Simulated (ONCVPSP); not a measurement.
thulium: ONCV pseudisation with PBE, scalar-relativistic reference atom.

ONCVPSP 4.0.1 was run on this input:

```
# ATOM AND REFERENCE CONFIGURATION
# atsym  z   nc   nv     iexc    psfile
  Tm 69.00    9    4        4      upf
#
#   n    l    f
    1    0    2.00
    2    0    2.00
    2    1    6.00
    3    0    2.00
    3    1    6.00
    3    2   10.00
    4    0    2.00
    4    1    6.00
    4    2   10.00
    4    3   13.00
    5    0    2.00
    5    1    6.00
    6    0    2.00
#
# PSEUDOPOTENTIAL AND OPTIMIZATION
# lmax
    3
#
#   l,   rc,      ep,       ncon, nbas, qcut
    0    1.85    0.00    5    8    6.30
    1    1.60    0.00    4    9    5.40
    2    2.05    0.19    4    8    5.50
    3    0.75    0.00    3    8   23.60
#
# LOCAL POTENTIAL
# lloc, lpopt,  rc(5),   dvloc0
    4    4    0.55    3.00
#
# VANDERBILT-KLEINMAN-BYLANDER PROJECTORs
# l, nproj, debl
    0    2    0.90
    1    2    2.40
    2    2    1.40
    3    2    1.60
#
# MODEL CORE CHARGE
# icmod, fcfact, rcfact
    3    4.25    1.05
#
# LOG DERIVATIVE ANALYSIS
# epsh1, epsh2, depsh
   -3.00    5.00    0.02
#
# OUTPUT GRID
# rlmax, drl
    6.00    0.01
#
# TEST CONFIGURATIONS
# ncnf
    4
# nvcnf
#   n    l    f
    4
    4    3   13.00
    5    0    2.00
    5    1    6.00
    6    0    1.00
#
    4
    4    3   13.00
    5    0    2.00
    5    1    6.00
    6    0    0.00
#
    4
    4    3   12.00
    5    0    2.00
    5    1    6.00
    6    0    0.00
#
    5
    4    3   12.00
    5    0    2.00
    5    1    6.00
    6    0    2.00
    5    2    1.00
#
```

Command:

```bash
oncvpsp.x < Tm.dat > Tm.out
```

Resulting log (shortened: citation, most of the input echo, consistency checks and plot data are left out):

```
ONCVPSP  (Optimized Norm-Conservinng Vanderbilt PSeudopotential)
scalar-relativistic version 4.0.1

#   n    l    f        energy (Ha)
    1    0    2.00    -2.1789361E+03
    2    0    2.00    -3.6761629E+02
    2    1    6.00    -3.2454971E+02
    3    0    2.00    -8.2619783E+01
    3    1    6.00    -6.9581215E+01
    3    2   10.00    -5.3496405E+01
    4    0    2.00    -1.6274944E+01
    4    1    6.00    -1.1991599E+01
    4    2   10.00    -6.3064426E+00
    4    3   13.00    -1.1362534E-01
    5    0    2.00    -1.9615323E+00
    5    1    6.00    -9.8861819E-01
    6    0    2.00    -1.4239114E-01

Reference configufation results
  iterations    39
  all-electron total energy (Ha)   -1.35674707D+04

Begin loop to  construct optimized pseudo wave functions
and semi-local pseudopoentials for all angular momenta

Calculating optimized projector #   1

 for l=   0

    Fraction of norm inside rc  0.921771
    Optimizing pswf for qcut=   6.29 a_B^-1,  ecut=  19.78 Ha
    Residual kinetic energy error=  1.86D-04 Ha

    Energy error per electron        Cutoff
         Ha          eV             Ha
         0.01000     0.27211       13.44
         0.00100     0.02721       17.10
         0.00010     0.00272       26.74
         0.00001     0.00027       48.77

Calculating optimized projector #   2

 for l=   0

    Fraction of norm inside rc  0.039140
    Optimizing pswf for qcut=   6.29 a_B^-1,  ecut=  19.78 Ha
    Residual kinetic energy error=  4.24D-05 Ha

    Energy error per electron        Cutoff
         Ha          eV             Ha
         0.01000     0.27211        9.42
         0.00100     0.02721       14.73
         0.00010     0.00272       18.52
         0.00001     0.00027       29.77

   Wellstate for l =  1  n =  7
     eigenvalue =   1.4114
     asymptotic potential =   1.9114
     half-point radius =  4.1397

Calculating optimized projector #   1

 for l=   1

    Fraction of norm inside rc  0.647376
    Optimizing pswf for qcut=   5.39 a_B^-1,  ecut=  14.54 Ha
    Residual kinetic energy error=  1.41D-03 Ha

    Energy error per electron        Cutoff
         Ha          eV             Ha
         0.01000     0.27211        6.23
         0.00100     0.02721       17.08
         0.00010     0.00272       97.11
         0.00001     0.00027      113.85

Calculating optimized projector #   2

 for l=   1

    Fraction of norm inside rc  0.067836
    Optimizing pswf for qcut=   5.39 a_B^-1,  ecut=  14.54 Ha
    Residual kinetic energy error=  1.19D-03 Ha

    Energy error per electron        Cutoff
         Ha          eV             Ha
         0.01000     0.27211        6.16
         0.00100     0.02721       15.04
         0.00010     0.00272       34.93
         0.00001     0.00027       89.67

WARNING wellstate: moderately localized bound state found for n= 5 l=  2
WARNING scattering state with energy  0.05000000
WARNING will be used for the first projector

   Wellstate for l =  2  n =  5
     eigenvalue =   0.0500
     asymptotic potential =   0.5500
     half-point radius =  3.9207

   Wellstate for l =  2  n =  7
     eigenvalue =   1.4500
     asymptotic potential =   1.9500
     half-point radius =  5.0214

Calculating optimized projector #   1

 for l=   2

    Fraction of norm inside rc  0.445001
    Optimizing pswf for qcut=   5.50 a_B^-1,  ecut=  15.11 Ha
    Residual kinetic energy error=  5.01D-06 Ha

    Energy error per electron        Cutoff
         Ha          eV             Ha
         0.01000     0.27211        7.36
         0.00100     0.02721       10.29
         0.00010     0.00272       12.57
         0.00001     0.00027       14.50

Calculating optimized projector #   2

 for l=   2

    Fraction of norm inside rc  0.120001
    Optimizing pswf for qcut=   5.50 a_B^-1,  ecut=  15.11 Ha
    Residual kinetic energy error=  1.07D-05 Ha

    Energy error per electron        Cutoff
         Ha          eV             Ha
         0.01000     0.27211        8.13
         0.00100     0.02721       10.87
         0.00010     0.00272       13.11
         0.00001     0.00027       15.32

   Wellstate for l =  3  n =  5
     eigenvalue =   1.4864
     asymptotic potential =   1.9864
     half-point radius =  2.8875

Calculating optimized projector #   1

 for l=   3

    Fraction of norm inside rc  0.575343
    Optimizing pswf for qcut=  23.58 a_B^-1,  ecut= 278.12 Ha
    Residual kinetic energy error=  1.20D-04 Ha

    Energy error per electron        Cutoff
         Ha          eV             Ha
         0.01000     0.27211      191.04
         0.00100     0.02721      220.79
         0.00010     0.00272      438.11

Calculating optimized projector #   2

 for l=   3

    Fraction of norm inside rc  0.057223
    Optimizing pswf for qcut=  23.58 a_B^-1,  ecut= 278.12 Ha
    Residual kinetic energy error=  1.97D-07 Ha

    Energy error per electron        Cutoff
         Ha          eV             Ha
         0.01000     0.27211      162.91
         0.00100     0.02721      198.89
         0.00010     0.00272      227.11
         0.00001     0.00027      248.63

Construct Vanderbilt / Kleinmman-Bylander projectors

B matrix Hermiticity error, ll=   0
   1   2    1.5858E-04

  Orthonormal projector coefficients  2.6738E+01  1.6403E+00

B matrix Hermiticity error, ll=   1
   1   2   -2.6840E-04

  Orthonormal projector coefficients  2.1225E+01  1.9941E+00

B matrix Hermiticity error, ll=   2
   1   2   -9.4277E-05

  Orthonormal projector coefficients  1.1013E+01  5.4083E-01

B matrix Hermiticity error, ll=   3
   1   2    4.2340E-04

  Orthonormal projector coefficients -3.2556E+01 -7.1158E+00

Model core correction analysis
  based on d2Exc/dn_idn_j

d2excae - all-electron derivatives

   -1.959653D-02   -1.196146D-02   -8.914784D-03   -1.183171D-03
   -1.196127D-02   -2.614099D-02   -2.264826D-02   -1.373691D-03
   -8.914613D-03   -2.264820D-02   -2.335342D-02   -2.697725D-03
   -1.182917D-03   -1.373294D-03   -2.696728D-03   -2.762024D-02

d2excps - pseudofunction derivatives with no core correction

   -3.899554D-02   -1.609897D-02   -1.116749D-02   -1.496457D-03
   -1.609882D-02   -2.692584D-02   -2.306696D-02   -1.441994D-03
   -1.116737D-02   -2.306696D-02   -2.336191D-02   -2.752161D-03
   -1.496212D-03   -1.441604D-03   -2.751164D-03   -2.762759D-02

rms 2nd derivative error    5.134977E-03

rmatch, rhocmatch    0.7667   26.2624

Teter function model core charge with specified parameters

d2excps - pseudofunction derivatives with core correction

   -3.216065D-02   -1.519218D-02   -1.075132D-02   -1.419311D-03
   -1.519199D-02   -2.671163D-02   -2.298327D-02   -1.419426D-03
   -1.075117D-02   -2.298325D-02   -2.333809D-02   -2.741480D-03
   -1.419062D-03   -1.419034D-03   -2.740482D-03   -2.762552D-02

rms 2nd derivative error    3.410900E-03

Pseudoatom total energy -217.242271

Diagnostic tests using Vanderbilt-Kleinman-Bylander pseudopotentials
  1 or more projectors used as specified by nproj input data

   l    rcore       rmatch      e in        delta e   norm test  slope test

   0   1.8583040   1.9147262  -1.9615323   0.0000011   1.0001542   1.0001511
   0   1.8583040   1.9147262  -0.1423911   0.0000021   1.0000349   1.0000289

   1   1.6001742   1.6487589  -0.9886182  -0.0000071   1.0001210   1.0001414
   1   1.6001742   1.6487589   1.4113818   0.0000113   1.0003728   1.0003728

   2   2.0572281   2.1196900   0.0500000   0.0000014   1.0000728   1.0000728
   2   2.0572281   2.1196900   1.4500000  -0.0000030   1.0003050   1.0003050

   3   0.7530463   0.7759104  -0.1136253   0.0001580   1.0004218   1.0001770
   3   0.7530463   0.7759104   1.4863747  -0.0001077   1.0008233   1.0008233

 Testing for bound ghosts
   n   l    E NL Schr. Eq   E Basis Diag.   E Cutoff

       0                      -24.219416     76.46  WARNING - GHOST(-)
   1   0       -1.961531       -1.961453     76.46
   2   0       -0.142389       -0.073435     76.46

       1                       -6.490727    154.22  WARNING - GHOST(-)
   2   1       -0.988625       -0.988169    154.22

   3   2       -0.028992       -0.002244     81.17

   4   3       -0.113467       -0.071099    684.52

 Testing for highly-localized positive-energy ghosts
       l    <radius>/rc     E Basis Diag.   E Cutoff

       2        0.241987        2.693727     81.17  WARNING - GHOST(+)

Test configuration 0

   n   l     f        eae           eps        diff
   1   0  2.0000-2178.93609947
   2   0  2.0000 -367.61628985
   2   1  6.0000 -324.54971349
   3   0  2.0000  -82.61978265
   3   1  6.0000  -69.58121505
   3   2 10.0000  -53.49640534
   4   0  2.0000  -16.27494387
   4   1  6.0000  -11.99159863
   4   2 10.0000   -6.30644257
   4   3 13.0000   -0.11362534   -0.11346733    1.58D-04
   5   0  2.0000   -1.96153229   -1.96153124    1.06D-06
   5   1  6.0000   -0.98861819   -0.98862528   -7.08D-06
   6   0  2.0000   -0.14239114   -0.14238903    2.11D-06

    Total energies and differences
      AE_ref= -1.35674707D+04  AE_tst= -1.35674707D+04  dif=  0.00D+00
      PS_ref= -2.17242271D+02  PS_tst= -2.17242271D+02  dif= -1.11D-12
      PSP excitation error=  1.11D-12

Test configuration 1

   n   l     f        eae           eps        diff
   1   0  2.0000-2179.18145025
   2   0  2.0000 -367.86067234
   2   1  6.0000 -324.79423569
   3   0  2.0000  -82.86282491
   3   1  6.0000  -69.82428369
   3   2 10.0000  -53.73959894
   4   0  2.0000  -16.51851293
   4   1  6.0000  -12.23538089
   4   2 10.0000   -6.55051365
   4   3 13.0000   -0.35825179   -0.35803291    2.19D-04
   5   0  2.0000   -2.20891240   -2.20895711   -4.47D-05
   5   1  6.0000   -1.23549232   -1.23556349   -7.12D-05
   6   0  1.0000   -0.33684283   -0.33683947    3.36D-06

    Total energies and differences
      AE_ref= -1.35674707D+04  AE_tst= -1.35672322D+04  dif=  2.38D-01
      PS_ref= -2.17242271D+02  PS_tst= -2.17004811D+02  dif=  2.37D-01
      PSP excitation error=  9.58D-04

Test configuration 2

   n   l     f        eae           eps        diff
   1   0  2.0000-2179.47041479
   2   0  2.0000 -368.14770883
   2   1  6.0000 -325.08147354
   3   0  2.0000  -83.14768073
   3   1  6.0000  -70.10917674
   3   2 10.0000  -54.02468626
   4   0  2.0000  -16.80419009
   4   1  6.0000  -12.52137679
   4   2 10.0000   -6.83692581
   4   3 13.0000   -0.64510349   -0.64480228    3.01D-04
   5   0  2.0000   -2.49923713   -2.49933984   -1.03D-04
   5   1  6.0000   -1.52370586   -1.52385901   -1.53D-04

    Total energies and differences
      AE_ref= -1.35674707D+04  AE_tst= -1.35667874D+04  dif=  6.83D-01
      PS_ref= -2.17242271D+02  PS_tst= -2.16559986D+02  dif=  6.82D-01
      PSP excitation error=  1.03D-03

Test configuration 3

psatom: WARNING lschvkbb convergence error n,l,iter=   4   3   3
ea(ii),et,emin,emax -1.134673E-01 -1.248141E-01 -1.248141E-01 -1.248141E-01
run_config: WARNING for fully non-local PS atom, stg. 1
 WARNING no output for configuration 4

Test configuration 4

psatom: WARNING lschvkbb convergence error n,l,iter=   4   3   3
ea(ii),et,emin,emax -1.134673E-01 -1.248141E-01 -1.248141E-01 -1.248141E-01
run_config: WARNING for fully non-local PS atom, stg. 1
 WARNING no output for configuration 5
```

Note: ghosts flagged at negative energy: s at -659.0 eV, p at -176.6 eV; GHOST(+) flagged for d at 73.3 eV. A true bound ghost makes a file unfit for plane-wave use.

The run took about 4.5 s on one core of a shared server CPU.
